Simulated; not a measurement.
All-electron atom: the protactinium ion Pa3+ in [Rn] 5f1.5 7p0.5 (fractional occupations, a model configuration). Calculated with a radial shooting solver on a logarithmic mesh with Libxc functionals: Dirac Kohn-Sham, PBE, spin-unpolarised, spherical densities, point nucleus; open shells fill j = l - 1/2 first.

Unscreened Slater integrals over Kohn-Sham orbitals (hartree). Large and small components are both included. Empty in this configuration: 5f7/2.

integral,value
"F0(7p1/2,7p1/2)",0.23715
"F0(7p1/2,5f5/2)",0.29783
"G2(7p1/2,5f5/2)",0.021376
"F0(7p1/2,6p3/2)",0.28799
"G2(7p1/2,6p3/2)",0.024426
"F0(7p1/2,6p1/2)",0.29264
"G0(7p1/2,6p1/2)",0.015490
"F0(7p1/2,5f7/2)",0.29711
"G4(7p1/2,5f7/2)",0.020162
"F0(5f5/2,5f5/2)",0.63531
"F2(5f5/2,5f5/2)",0.31456
"F4(5f5/2,5f5/2)",0.20389
"F0(5f5/2,6p3/2)",0.53291
"F2(5f5/2,6p3/2)",0.24612
"G2(5f5/2,6p3/2)",0.17297
"G4(5f5/2,6p3/2)",0.12683
"F0(5f5/2,6p1/2)",0.57568
"G2(5f5/2,6p1/2)",0.21805
"F0(5f5/2,5f7/2)",0.62843
"F2(5f5/2,5f7/2)",0.31094
"F4(5f5/2,5f7/2)",0.20144
"G2(5f5/2,5f7/2)",0.31066
"G4(5f5/2,5f7/2)",0.20129
"G6(5f5/2,5f7/2)",0.14708
"F0(6p3/2,6p3/2)",0.48301
"F2(6p3/2,6p3/2)",0.26579
"F0(6p3/2,6p1/2)",0.50902
"G2(6p3/2,6p1/2)",0.26577
"F0(6p3/2,5f7/2)",0.52932
"F2(6p3/2,5f7/2)",0.24710
"G2(6p3/2,5f7/2)",0.17736
"G4(6p3/2,5f7/2)",0.12947
"F0(6p1/2,6p1/2)",0.54211
"F0(6p1/2,5f7/2)",0.57107
"G4(6p1/2,5f7/2)",0.15834
"F0(5f7/2,5f7/2)",0.62177
"F2(5f7/2,5f7/2)",0.30761
"F4(5f7/2,5f7/2)",0.19923
"F6(5f7/2,5f7/2)",0.14554

The calculation behind this took 0.3 s of wall time on one thread (processor not recorded).
